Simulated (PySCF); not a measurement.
Compound: C6H6BN3O2S.
Bonds: N1–C2, C2–O3 (double), C2–N4, N4–N5, N5–C6 (double), C6–C7, C7–C8 (aromatic), C8–C9 (aromatic), C9–S10 (aromatic), S10–C11 (aromatic), C11–B12, B12–O13, N4–B12, C7–C11 (aromatic). Hydrogens: H14, H15 on N1; H16 on C6; H17 on C8; H18 on C9; H19 on O13.

Level: PBE0/pcSseg-1 in PySCF, non-relativistic, on one gas-phase PBE0-D3(BJ)/def2-SVP geometry that isn't relaxed in the solvent. The solvent is an IEF-PCM continuum (Bondi radii, 1.10 Å for H, scaled by 1.2). Specific hydrogen bonds and non-electrostatic terms are outside this model.

Gas phase at PBE0/pcSseg-1: HOMO -6.99 eV, LUMO -1.67 eV, dipole 4.37 D.

**Question.** What does the continuum do to the energy, the frontier levels and the dipole at PBE0/pcSseg-1 in tetrahydrofuran and acetonitrile?

**Answer.** 
```tsv
solvent	ε	E(solvent) − E(gas) (kJ/mol)	polarisation term (kJ/mol)	distortion of the solute (kJ/mol)	HOMO (eV)	LUMO (eV)	dipole (D)
tetrahydrofuran	7.426	-32.27	-36.64	4.37	-7.01	-1.67	5.66
acetonitrile	35.69	-38.84	-45.32	6.48	-7.02	-1.68	5.96
```

The first energy column is the sum of the next two and covers electrostatics alone. From tetrahydrofuran to acetonitrile the lowering changes by a factor 1.20, Onsager's factor (ε − 1)/(2ε + 1) by 1.18 and ε itself by 4.8.

**Question.** Which radius a makes the point-dipole formula ΔE = −[(ε − 1)/(2ε + 1)]·μ²/a³ give the value in acetonitrile, with the gas-phase dipole?

**Answer.** μ = 1.718 au and |ΔE| = 0.01479 Eh give a = 2.42 Å; the farthest nucleus lies 4.73 Å from the centroid of the nuclei, so such a sphere wouldn't even hold the nuclei. The formula assumes a rigid point dipole at the centre of a sphere.

**Question.** Which ESP-fitted charges (PBE0/pcSseg-1) respond most in acetonitrile (means over atoms taken as equivalent)?

**Answer.** 
```
atoms                  environment  gas (e)  solvent (e)  change
  C11  substituted aromatic carbon   -0.048       -0.132  -0.084
   C7  substituted aromatic carbon   +0.080       +0.148  +0.068
  B12                   ring boron   +0.220       +0.278  +0.058
   O3              carbonyl oxygen   -0.554       -0.610  -0.056
  O13           boron-bound oxygen   -0.540       -0.595  -0.055
   C8           aromatic CH carbon   -0.312       -0.361  -0.049
```

**Question.** How do the nuclear quadrupole coupling constants eQVzz/h respond in acetonitrile?

**Answer.** 
```csv
nucleus,Q (barn),gas (MHz),solvent (MHz),η gas,η solvent
14N at N1,0.02044,-4.47,-4.10,0.22,0.27
17O at O3,-0.0256,8.12,7.82,0.54,0.65
14N at N4,0.02044,3.45,-3.42,1.00,0.98
14N at N5,0.02044,-5.45,-5.45,0.34,0.37
33S at S10,-0.06781,-29.18,-28.89,0.43,0.44
11B at B12,0.04059,2.82,2.83,0.46,0.44
17O at O13,-0.0256,-6.06,-6.04,0.20,0.25
```

With η near 1 two principal values are almost equal in size and opposite in sign, so the sign of the constant can flip.

Conformer computed: `[NH2:1][C:2](=[O:3])[N:4]1[N:5]=[CH:6][c:7]2[cH:8][cH:9][s:10][c:11]2[B:12]1[OH:13]`: N1–C2–N4–N5 0°, H–N1–C2–O3 180°, H–N1–C2–O3 -1°, H–O13–B12–C11 180°.

Time and hardware: 3 timed runs behind this (PBE0/pcSseg-1 NMR shielding; inputs of 19 atoms) needed 78 s to 1.8 min of wall time each, on one thread of Intel Xeon 6975P-C. The hosts were shared, so the times are rough.
